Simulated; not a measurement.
Reaction (atomization): `OB[CH2][AlH2]` → Al• + B• + C• + 6 H• + O•

Gas-phase electronic energies from the program, PBE0-D4/def2-TZVP geometries. CBS: MP2 limit from def2 TZ/QZ plus the TZ coupled-cluster correction, frozen cores. This one scheme is used for every species, atoms too. Functionals use def2-TZVPP. Open shells (•) are unrestricted, without spin–orbit coupling. Spin–orbit coupling would lower the free atoms: a little for Al, B, C, O. Each species was taken in one conformer, which may not be the lowest.

**Question.** What is ΔE at CCSD(T)/CBS? (Estimate.)

**Answer.** The calculation gave: +3545.8 kJ/mol.

**Question.** What do these levels give: LDA (SPW92), revPBE-D4, BLYP-D4, r2SCAN-D4, PBE0-D4, r2SCAN0-D4, r2SCAN, r2SCANh, CAM-B3LYP, HF/def2-TZVPP, HF/CBS(def2), CCSD/CBS(def2)? (An estimate is asked.)

**Answer.** The program gave: LDA (SPW92) 3992.8, revPBE-D4 3502.0, BLYP-D4 3530.1, r2SCAN-D4 3566.6, PBE0-D4 3536.7, r2SCAN0-D4 3522.1, r2SCAN 3562.8, r2SCANh 3544.2, CAM-B3LYP 3556.6, HF/def2-TZVPP 2693.5, HF/CBS(def2) 2698.9, CCSD/CBS(def2) 3504.8 kJ/mol.

Largest T1 diagnostic among the species: 0.018.

From PBE to PBE0 (25 % exact exchange), in def2-TZVPP and without D4, ΔE moves by −40.4 kJ/mol: exact exchange takes away binding that semilocal exchange gives to molecules. In def2-TZVPP, CCSD(T) changes the Hartree–Fock value by +771.6 kJ/mol (the triples alone add +40.9 kJ/mol) and MP2 changes it by +821.1 kJ/mol; breaking electron pairs costs correlation energy, which Hartree–Fock lacks.

For atomizations the MP2-based limit and the directly extrapolated one differ by several kJ/mol either way, and by 10 to 25 for some Ge, Se and Sn compounds, so smaller differences from it don't rank the levels.

Wall times of runs on species here (10 atoms): revPBE-D4/def2-TZVPP single point, 2.9 s; PBE-D4/def2-TZVPP single point, 3.5 s; PBE0-D4/def2-TZVPP single point, 3.6 s; r2SCAN-D4/def2-TZVPP single point, 7 s; PBE0-D4/def2-TZVP relaxation, 91 s; PBE0-D4/def2-TZVP vibrational analysis, 2.6 min. They ran on 2 threads of Arm Neoverse V1. The hosts were shared, and the program was a development build.
